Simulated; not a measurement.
Reaction (substitution at a C–O bond): `O=COCCO` + `BO` → `BOCCO` + `O=CO`

Isolated molecules relaxed with PBE0-D4/def2-TZVP; ΔE leaves out vibrations. CBS: MP2 limit from def2 TZ/QZ plus the TZ coupled-cluster correction, frozen cores. This one scheme is used for every species. DFT in def2-TZVPP. B3LYP here is the variant with VWN-RPA as its local correlation; programs differ in this. Each species was taken in one conformer, which may not be the lowest.

`O=COCCO`:

```xyz
12

O    -2.128    1.678    0.131
C    -1.115    1.735   -0.499
O    -0.107    0.867   -0.431
C    -0.285   -0.234    0.474
C     0.973   -1.056    0.413
O     1.189   -1.620   -0.857
H    -0.868    2.522   -1.227
H    -1.155   -0.814    0.158
H    -0.467    0.150    1.481
H     1.828   -0.442    0.729
H     0.882   -1.887    1.117
H     1.253   -0.899   -1.490
```

`BO`:

```xyz
5

B     0.169   -0.299    0.243
O     0.144    0.847   -0.465
H     1.201   -0.580    0.779
H    -0.808   -0.994    0.318
H    -0.706    1.026   -0.875
```

`BOCCO`:

Z-matrix (Å, degrees):
```
C
O 1 1.415
C 1 1.517 2 109.7
H 1 1.093 2 108.2 3 119.5
H 1 1.097 2 110.2 3 -121.9
B 2 1.340 1 122.2 3 109.4
O 3 1.407 1 111.5 2 175.1
H 3 1.092 1 109.4 2 57.2
H 3 1.099 1 109.6 2 -60.4
H 6 1.204 2 120.1 1 1.7
H 6 1.196 2 117.0 1 -178.4
H 7 0.960 3 108.8 1 69.8
```

`O=CO`:

Z-matrix (Å, degrees):
```
C
O 1 1.194
O 1 1.335 2 125.1
H 1 1.099 2 125.1 3 -180.0
H 3 0.969 1 107.3 2 0.0
```

Is it downhill or uphill in electronic energy at CCSD(T)/CBS, and by how much? (Estimate.)

Computed: Uphill: ΔE = +13.4 kJ/mol.

What do these levels give: B3LYP-D4, ωB97X-V, ωB97M-V, PBE, B3LYP, HF/def2-TZVPP, SCS-MP2/def2-TZVPP, CCSD(T)/def2-TZVPP, HF/def2-QZVPP, MP2/def2-QZVPP, HF/CBS(def2), CCSD/CBS(def2)? (Estimate.)

The program gave: B3LYP-D4 11.2, ωB97X-V 13.0, ωB97M-V 12.9, PBE 9.7, B3LYP 10.2, HF/def2-TZVPP 10.8, SCS-MP2/def2-TZVPP 13.7, CCSD(T)/def2-TZVPP 13.4, HF/def2-QZVPP 10.8, MP2/def2-QZVPP 14.7, HF/CBS(def2) 10.8, CCSD/CBS(def2) 12.8 kJ/mol.

Largest T1 diagnostic among the species: 0.016.

Wall-clock times of runs on species here (5 to 12 atoms): PBE0-D4/def2-TZVPP single point (4 runs), 0.65 to 4 s each on 2 to 4 threads; B97M-V/def2-TZVPP single point (3 runs), 2.5 to 11 s each on 2 to 4 threads; wB97M-V/def2-TZVPP single point (4 runs), 2.7 to 13 s each on 2 to 4 threads; PBE0-D4/def2-TZVP relaxation (4 runs), 3.9 to 53 s each on 2 to 4 threads; PBE0-D4/def2-TZVP vibrational analysis (3 runs), 13 s to 3.1 min each on 2 to 4 threads; CCSD(T)/def2-QZVPP single point (2 runs), 37 s to 8 min each on 2 threads. They ran on AMD EPYC or Arm Neoverse V1 (where recorded). Some hosts were shared with other jobs. The program was a development build.
